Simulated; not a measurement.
`[CH3][Al]([OH])[Br]` + `[OH][Zr]([OH])([F])[F]` → `[OH][Al]([OH])[Br]` + `[CH3][Zr]([OH])([F])[F]`  (redistribution)

Gas-phase electronic energies from the program, PBE0-D4/def2-TZVP geometries. CBS: MP2 limit from def2 TZ/QZ plus the TZ coupled-cluster correction, frozen cores. Elements past krypton have def2 core potentials. For Br, Zr outer-core shells are correlated without core-valence functions, which leaves a few kJ/mol of doubt a bond. Scalar relativity is left out up to krypton. One conformer a species, not always the lowest.

```json
{"species": "`[CH3][Al]([OH])[Br]`", "CCSD/def2-SVP energy (Eh)": "-2929.70693"}
{"species": "`[OH][Zr]([OH])([F])[F]`", "CCSD/def2-SVP energy (Eh)": "-397.32559"}
{"species": "`[OH][Al]([OH])[Br]`", "CCSD/def2-SVP energy (Eh)": "-2965.57699"}
{"species": "`[CH3][Zr]([OH])([F])[F]`", "CCSD/def2-SVP energy (Eh)": "-361.42961"}
```

Q: Work out ΔE.

A: ΔE = (-2965.57699) + (-361.42961) − (-2929.70693) − (-397.32559) = 0.02592 Eh = +68.1 kJ/mol. CCSD(T)/CBS gives +47.2 kJ/mol.

Largest T1 diagnostic among the species: 0.017.

Leaving LDA and LC-ωPBE aside and taking each functional with its dispersion term where it has one, the values, not all of them listed here, spread over 5.6 kJ/mol, from r2SCAN0-D4 to ωB97X-V. LDA lies +3.7 kJ/mol from PBE without D4. At CCSD(T), def2-SVP lies +22.0 kJ/mol from the extrapolated value and def2-TZVPP +0.2 kJ/mol.

Wall times of runs on species here (6 to 9 atoms): PBE0-D4/def2-TZVPP single point (4 runs), 2 to 5.5 s each on 2 to 4 threads; PBE0-D4/def2-TZVP vibrational analysis (4 runs), 62 to 88 s each on 2 to 4 threads, plus one NVIDIA H100 GPU for one of the runs. They ran on various AMD EPYC and Arm Neoverse processors (where recorded). Some hosts and some GPUs were shared, and the program was a development build.
